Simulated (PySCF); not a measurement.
AlH3, SMILES [AlH3]. Heavy atoms are numbered as in [AlH3:1]. Hydrogens are named by the atom that carries them.

Geometry optimised at B3LYP-D3(BJ)/def2-TZVPD. The isomer is the one that the SMILES or the coordinates give; other isomers of the formula were not compared.

Level of theory: PBE/def2-TZVPD run with PySCF.

ESP charges are fitted to the potential on shells at 1.4 to 2.0 van der Waals radii. Atomic charges (e), one atom of each kind:

| atom | meta-Löwdin | ESP fit | IAO |
|---|---|---|---|
| Al1 (AlH3) | 0.39 | 0.83 | 0.58 |
| H on Al1 | -0.13 | -0.28 | -0.19 |
